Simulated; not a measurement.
# Energy profile

The step: CH₆AlClN₂ ([CH3][NH][Al]([NH2])[Cl]) → CH₃AlClN ([CH3][N][Al][Cl]) + NH₃ (still joined by a long Al–N bond); bonds formed: N2–H5; bonds broken: N3–H5; bonds weakened to dative contacts: Al1–N2 (atoms numbered as in the saddle structure below).

```xyz
11
angstrom
Al -0.0543 -0.2207 1.2703
N 1.6348 -0.8477 0.5851
N -0.3908 0.2385 -0.3237
C -1.3059 0.8270 -1.2426
H 0.9998 -0.3909 -0.3029
Cl -0.5142 -0.4077 3.3027
H 1.8324 -1.8355 0.4963
H 2.4971 -0.3569 0.7814
H -2.2474 1.1574 -0.7844
H -0.8728 1.7092 -1.7360
H -1.5789 0.1273 -2.0460
```

Electronic energies by CCSD(T) at an estimated basis limit (MP2 extrapolated from triple and quadruple zeta, plus CCSD(T) − MP2 in triple zeta), on PBE0-D4/def2-TZVP structures; CH₆AlClN₂, singlet; no counterpoise correction. Computed with an electronic-structure code (basis: def2-TZVPP and def2-QZVPP); correlated methods freeze the cores. Extrapolation: Hartree–Fock as exp(−7.88 √X), correlation as X^−2.97.

Problem. Give the profile in kJ/mol, counted from the start structure. (An estimate is asked for; the value comes from the calculation.)

Solution. Computed:
```json
{"point": "start structure", "kJ/mol": "0.0"}
{"point": "saddle", "kJ/mol": "249.5"}
{"point": "end structure", "kJ/mol": "226.7"}
{"point": "separated: CH₃AlClN (linked as [CH3][N][Al][Cl]; Al1, N3, C4, Cl6, H9, H10, H11; singlet) + NH₃ (N2, H5, H7, H8; singlet)", "kJ/mol": "373.0"}
```

The T1 diagnostic stays at or below 0.019. The restricted Hartree–Fock reference is unstable towards an unrestricted one at one or more of these structures.

For scale, one of the runs: CCSD(T)/def2-TZVPP, 261 basis functions, launched by `dft run in.yaml --threads 8 --pin off --events-out ev --progress --plain --max-ram 19148MiB`. Hardware: 8 CPU threads of an Intel Xeon 6975P-C, shared host. Wall time 30 s; peak host memory 6.7 GiB.
